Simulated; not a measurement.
A set of 12 reactions (substitution), with CCSD(T)/CBS values in kJ/mol:

```json
{"reaction": "`C[N](C)[GaH2]` + `[CH3][In]([OH])[Cl]` → `C[O][In]([CH3])[Cl]` + `C[NH][GaH2]`", "ΔE": "28.0"}
{"reaction": "`CCC(C)N` + `OB(O)S` → `COB(O)S` + `CC(C)N`", "ΔE": "44.6"}
{"reaction": "`C[CH2][Ge][F]` + `C=N` → `C=NCC` + `[F][GeH]`", "ΔE": "49.5"}
{"reaction": "`C#CCC[SiH3]` + H–F → `C#CCCF` + SiH₄", "ΔE": "77.7"}
{"reaction": "`CCC(C)N` + H–F → `CCC(N)F` + CH₄", "ΔE": "-4.6"}
{"reaction": "`N=C(O)[SiH3]` + `[SiH3]S` → `N=C([SiH3])S[SiH3]` + H₂O", "ΔE": "13.5"}
{"reaction": "`C=CCOC(F)(F)F` + `OBCl` → `FC(F)(F)OBCl` + `C=CCO`", "ΔE": "33.5"}
{"reaction": "`C#CC(=N)Cl` + H₂S → `C#CC(=N)S` + HCl", "ΔE": "-17.8"}
{"reaction": "`C[O][Ga]([OH])[O]C` + `NC(O)(O)F` → `COC(N)(O)F` + `C[O][Ga]([OH])[OH]`", "ΔE": "-16.4"}
{"reaction": "`OC1[SiH2]S1` + NH₃ → `NC1[SiH2]S1` + H₂O", "ΔE": "-26.0"}
{"reaction": "`C#CCC` + H₂Te → `CC[TeH]` + `C#C`", "ΔE": "13.7"}
{"reaction": "`CC(C)[NH][Al]([F])[F]` + `[OH][InH2]` → `CC(C)[O][InH2]` + `[NH2][Al]([F])[F]`", "ΔE": "2.5"}
```

Calculated with an electronic-structure code (gas phase, PBE0-D4/def2-TZVP geometries, no zero-point term in ΔE). CCSD(T)/CBS is the MP2 limit (def2-TZVPP, def2-QZVPP) plus CCSD(T) − MP2 in def2-TZVPP, frozen cores. This one scheme is used for every species. Functionals use def2-TZVPP. B3LYP here is the variant with VWN-RPA as its local correlation; programs differ in this. def2 core potentials past Kr. For Ga, Ge, In, Te outer-core shells are correlated without core-valence functions, which leaves a few kJ/mol of doubt a bond. Scalar relativity is left out up to krypton. Each species was taken in one conformer, which may not be the lowest.

(1) Give the mean, mean absolute and largest difference (level minus CCSD(T)/CBS, kJ/mol) for: PBE0-D4, B3LYP-D4, ωB97M-V, PBE, r2SCAN, PBE0, MP2/def2-TZVPP, SCS-MP2/def2-TZVPP, CCSD/def2-TZVPP, CCSD(T)/def2-TZVPP, HF/def2-QZVPP, SCS-MP2/def2-QZVPP, HF/CBS(def2), MP2/CBS(def2). (An estimate is asked.)

The largest T1 diagnostic in the set is 0.017, for `[OH][InH2]` (customary mark 0.02).

CCSD(T)/CBS is a level of theory with its own doubt, and the functionals carry their triple-zeta basis error, so these figures describe this set and don't rank the functionals.

## Answers

(1) The program gave:
```tsv
level	mean	mean absolute	largest
PBE0-D4	0.3	4.9	14.5
B3LYP-D4	-2.5	6.8	-19.1
ωB97M-V	0.0	6.2	-15.5
PBE	-1.1	7.8	-21.5
r2SCAN	-1.3	7.1	-23.3
PBE0	0.1	7.2	16.5
MP2/def2-TZVPP	1.7	2.4	5.8
SCS-MP2/def2-TZVPP	-0.2	3.0	-6.3
CCSD/def2-TZVPP	0.3	4.5	12.5
CCSD(T)/def2-TZVPP	0.2	3.0	6.6
HF/def2-QZVPP	-3.8	15.9	37.5
SCS-MP2/def2-QZVPP	-0.3	1.3	-3.8
HF/CBS(def2)	-3.8	15.9	37.5
MP2/CBS(def2)	1.5	4.6	12.2
```

Wall-clock times of runs on species here (2 to 16 atoms): PBE0-D4/def2-TZVPP single point (45 runs), 0.15 to 4.7 s each on 2 to 4 threads, plus one NVIDIA H100 GPU for 4 of the runs; wB97M-V/def2-TZVPP single point (45 runs), 0.55 to 18 s each on 2 to 4 threads, plus one NVIDIA H100 GPU for 4 of the runs; MP2/def2-QZVPP single point (29 runs), 4.6 to 47 s each on 2 to 4 threads, plus one NVIDIA H100 GPU for 6 of the runs; PBE0-D4/def2-TZVP vibrational analysis (34 runs), 0.8 s to 4 min each on 2 to 4 threads, plus one NVIDIA H100 GPU for one of the runs. They ran on various AMD EPYC, Arm Neoverse and Intel Xeon processors (where recorded). Some hosts and some GPUs were shared, and the program was a development build.
